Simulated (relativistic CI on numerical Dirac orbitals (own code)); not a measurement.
Line list: Electric-dipole lines, Cn LXIX

Method of calculation: Dirac-Coulomb-Breit CI, orbitals from a KLI potential per configuration, model QED, unscaled Slater integrals (own radial code, finite nucleus).

Configurations in the expansion (outside the closed core [Ar] 3d10): 4s²4p⁶4d⁸, 4s²4p⁶4d⁷4f, 4s²4p⁵4d⁹, 4s²4p⁵4d⁸4f, 4s4p⁶4d⁹, 4s4p⁶4d⁸4f, 4s²4p⁶4d⁷5s, 4s²4p⁶4d⁶4f5s, 4s²4p⁶4d⁷5p, 4s²4p⁵4d⁸5s, 4s²4p⁶4d⁷5f, 4s²4p⁶4d⁶5s5p, 4p⁶4d⁹4f, 4s²4p⁶4d⁷6p, 4s4p⁶4d⁸5p, 4p⁶4d⁹5p, 4p⁶4d¹⁰, 4p⁵4d¹⁰4f, 4p⁶4d⁹5s, 4p⁵4d¹⁰5s, 4p⁵4d⁹4f5s. Double excitations out of closed p, d and f shells are left out; levels of such configurations are missing from the list, as are those of other unlisted configurations, and high levels can miss mixing partners.

```csv
λ vac (nm),Lower,Upper,A (s⁻¹),E lower (Ry),E upper (Ry)
2.0699,4s²4p⁶4d⁸ ³F4 [1],4s²4p⁶4d⁷4f ³D°3 [122],1.42e+13,0.0000,44.0243
2.0931,4s²4p⁶4d⁸ ¹D2 [2],4s²4p⁶4d⁷4f ³D°3 [122],3.13e+12,0.4884,44.0243
2.0963,4s²4p⁶4d⁸ ¹D2 [2],4s²4p⁶4d⁷4f ¹D°2 [120],1.32e+13,0.4884,43.9583
2.0994,4s²4p⁶4d⁸ ³F4 [1],4s²4p⁶4d⁷4f ³D°3 [113],2.25e+12,0.0000,43.4057
2.1014,4s²4p⁶4d⁸ ³F3 [4],4s²4p⁶4d⁷4f ³F°3 [192],4.78e+12,11.0718,54.4369
2.1032,4s²4p⁶4d⁸ ¹S0 [3],4s²4p⁶4d⁷4f ¹P°1 [137],1.22e+13,1.6936,45.0216
2.1042,4s²4p⁶4d⁸ ³P1 [7],4s²4p⁶4d⁷4f ³P°1 [205],8.57e+12,11.8431,55.1499
2.1072,4s²4p⁶4d⁸ ³P2 [5],4s²4p⁶4d⁷4f ³F°2 [200],6.44e+12,11.5980,54.8434
2.1087,4s²4p⁶4d⁸ ³F4 [1],4s²4p⁶4d⁷4f ³F°4 [106],1.14e+13,0.0000,43.2140
2.1088,4s²4p⁶4d⁸ ¹D2 [2],4s²4p⁶4d⁷4f ¹P°1 [118],7.54e+12,0.4884,43.7002
2.1124,4s²4p⁵4d⁹ ³F°4 [44],4s²4p⁵4d⁸4f ³G5 [399],1.01e+13,36.2226,79.3618
2.1228,4s²4p⁶4d⁸ ³F4 [1],4s²4p⁶4d⁷4f ³G°5 [102],1.14e+13,0.0000,42.9277
2.1231,4s²4p⁶4d⁸ ³F3 [4],4s²4p⁶4d⁷4f ³D°2 [183],4.57e+12,11.0718,53.9943
2.1233,4s²4p⁶4d⁸ ¹D2 [2],4s²4p⁶4d⁷4f ³D°3 [113],7.69e+12,0.4884,43.4057
2.1256,4s²4p⁶4d⁸ ¹G4 [6],4s²4p⁶4d⁷4f ³G°5 [198],3.40e+12,11.8399,54.7108
2.1352,4s²4p⁶4d⁸ ¹G4 [6],4s²4p⁶4d⁷4f ¹H°5 [193],7.15e+12,11.8399,54.5178
2.1393,4s²4p⁶4d⁸ ¹G4 [6],4s²4p⁶4d⁷4f ³F°3 [192],4.53e+12,11.8399,54.4369
2.1420,4s²4p⁶4d⁸ ¹G4 [6],4s²4p⁶4d⁷4f ¹G°4 [191],7.23e+12,11.8399,54.3830
2.1426,4s²4p⁶4d⁸ ³P2 [5],4s²4p⁶4d⁷4f ³D°3 [186],8.06e+12,11.5980,54.1296
2.1471,4s²4p⁶4d⁸ ³F3 [4],4s²4p⁶4d⁷4f ³G°4 [173],6.19e+12,11.0718,53.5133
2.1524,4s²4p⁶4d⁸ ³F2 [8],4s²4p⁶4d⁷4f ³G°3 [235],1.01e+13,22.5530,64.8905
2.1619,4s²4p⁶4d⁸ ³P1 [7],4s²4p⁶4d⁷4f ³D°2 [183],4.17e+12,11.8431,53.9943
2.2350,4s²4p⁶4d⁸ ³F2 [8],4s²4p⁶4d⁷4f ³F°2 [219],4.85e+12,22.5530,63.3263
2.3268,4s²4p⁶4d⁷4f ³G°4 [10],4s²4p⁵4d⁸4f ³F3 [257],4.44e+12,27.5154,66.6795
2.3274,4s²4p⁶4d⁷4f ³H°6 [14],4s²4p⁵4d⁸4f ³H5 [266],3.45e+12,28.0112,67.1654
2.3280,4s²4p⁶4d⁷4f ³I°7 [29],4s²4p⁵4d⁸4f ³H6 [306],5.64e+12,31.5247,70.6690
2.3295,4s²4p⁶4d⁷4f ³I°7 [16],4s²4p⁵4d⁸4f ³H6 [264],3.65e+12,28.0414,67.1604
2.3317,4s²4p⁶4d⁷4f ⁵I°8 [27],4s²4p⁵4d⁸4f ³I7 [302],6.98e+12,31.2857,70.3679
2.3368,4s²4p⁶4d⁷4f ³I°7 [16],4s²4p⁵4d⁸4f ³H6 [263],3.41e+12,28.0414,67.0381
2.3371,4s²4p⁶4d⁷4f ³H°5 [11],4s²4p⁵4d⁸4f ³G4 [258],5.27e+12,27.7545,66.7455
2.3583,4s²4p⁶4d⁷4f ³G°5 [41],4s²4p⁵4d⁸4f ³F4 [320],6.42e+12,33.6543,72.2957
2.3606,4s²4p⁶4d⁷4f ³H°6 [14],4s²4p⁵4d⁸4f ³H5 [255],2.97e+12,28.0112,66.6145
2.3723,4s²4p⁶4d⁷4f ³L°8 [62],4s²4p⁵4d⁸4f ³K7 [367],5.75e+12,39.2426,77.6562
2.4494,4s²4p⁶4d⁷4f ³H°6 [14],4s²4p⁵4d⁸4f ³H6 [243],3.17e+12,28.0112,65.2146
2.4575,4s²4p⁶4d⁷4f ⁵I°8 [27],4s²4p⁵4d⁸4f ⁵I8 [282],3.11e+12,31.2857,68.3666
2.4608,4s²4p⁶4d⁷4f ³I°7 [16],4s²4p⁵4d⁸4f ³I7 [241],3.42e+12,28.0414,65.0724
2.6062,4s²4p⁶4d⁸ ³F2 [8],4s²4p⁶4d⁷4f ³D°1 [214],4.97e+12,22.5530,57.5188
2.6400,4s²4p⁶4d⁸ ³F2 [8],4s²4p⁶4d⁷4f ³F°2 [213],3.45e+12,22.5530,57.0702
2.6728,4s²4p⁶4d⁸ ¹G4 [6],4s²4p⁶4d⁷4f ¹G°4 [146],2.15e+12,11.8399,45.9340
2.6731,4s²4p⁶4d⁸ ³P2 [5],4s²4p⁶4d⁷4f ³F°3 [143],1.97e+12,11.5980,45.6886
2.6958,4s²4p⁶4d⁸ ³F3 [4],4s²4p⁶4d⁷4f ³G°4 [135],1.80e+12,11.0718,44.8754
2.7046,4s²4p⁶4d⁸ ¹G4 [6],4s²4p⁶4d⁷4f ³H°5 [141],1.83e+12,11.8399,45.5335
2.7077,4s²4p⁶4d⁸ ³F4 [1],4s²4p⁶4d⁷4f ³G°5 [41],1.70e+12,0.0000,33.6543
2.7119,4s²4p⁶4d⁸ ¹D2 [2],4s²4p⁶4d⁷4f ³F°3 [42],1.56e+12,0.4884,34.0912
2.7482,4s²4p⁶4d⁸ ³F4 [1],4s²4p⁶4d⁷4f ³F°4 [37],7.83e+11,0.0000,33.1589
```

Terms are leading LS components. Brackets give the number of a level in order of energy, since labels repeat. The list gives strong lines, with weight on those to low levels, without lines whose two gauges differ by over a factor of 2.5, among the lowest 400 of 2840 levels, so that lines to higher ones, which can be the strongest, are missing. Levels whose partners in the same complex of configurations lie outside the list can be far off, and so can their lines. Rates are taken at the computed energies, electric ones in the length gauge.

At this charge energies of transitions that change n are usually good to better than 1 %, and those within a shell (Δn = 0) to a few per cent.

LS names give the leading component of a level, which can be under half, so a name can repeat, a term be missing and a line seem to break the LS rules.

Run time: the run behind this needed 3.3 s on one thread of Arm Neoverse V1. The host was shared, so the time is rough.
